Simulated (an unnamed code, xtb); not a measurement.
One start, two levels: O3Ti2, start arrangement: trigonal bipyramid, atoms in the order Ti-O-O-O-Ti.

```xyz
5

Ti    -0.0629     0.8773    -0.8053
O     -0.9492    -0.2607     0.6731
O      1.0121    -0.6165     0.1321
O      0.5234     1.1094     1.1677
Ti    -0.5234    -1.1094    -1.1677
```
Charge 0, spin multiplicity 1.

With GFN2-xTB as run in xtb the first stationary point (first-order saddle, 254i cm⁻¹; Cs, probably held by the symmetry of the start) lies 1034.6 kJ/mol below the start; after following the imaginary mode down by a further 56.5 kJ/mol, the atoms rearrange to a network that is three-dimensional, 5 bonds (2 O with 1 neighbour, 1 O with 2 neighbours, 1 Ti with 2 neighbours, 1 Ti with 4 neighbours); point group Cs.

Q: What does B3LYP (VWN5)-D3(BJ)/def2-TZVP, restricted (unnamed code) give from the same start?

A: A different structure: the first stationary point (minimum) lies 1164.3 kJ/mol below the start; the atoms rearrange to a network that is three-dimensional, 5 bonds (1 O with 1 neighbour, 2 O with 2 neighbours, 1 Ti with 2 neighbours, 1 Ti with 3 neighbours); point group Cs.
Distances (Å): Ti1–O2 1.895, Ti1–O3 1.895, Ti1–O4 1.625, O2–Ti5 1.762, O3–Ti5 1.762; angles (°): O2–Ti1–O3 83.1, O2–Ti1–O4 122.2, O3–Ti1–O4 122.2, Ti1–O2–Ti5 92.7, Ti1–O3–Ti5 92.7, O2–Ti5–O3 91.0. The multiplicity was held at 1; other spin states were not compared, and one may lie lower.
B3LYP (VWN5)-D3(BJ): Another start of this set ends 38.01 kJ/mol lower at this level (three-dimensional, 7 bonds (3 O with 2 neighbours, 2 Ti with 4 neighbours); D3h). Bonds are judged by distance (1.2 times the sum of covalent radii, 1.32 for bridging hydrogen, 1.5 where pieces are held stiffly; atoms across a flat four-ring of two O, N, S or halogen bridges, and doubly bridged s-block atoms, are not joined).
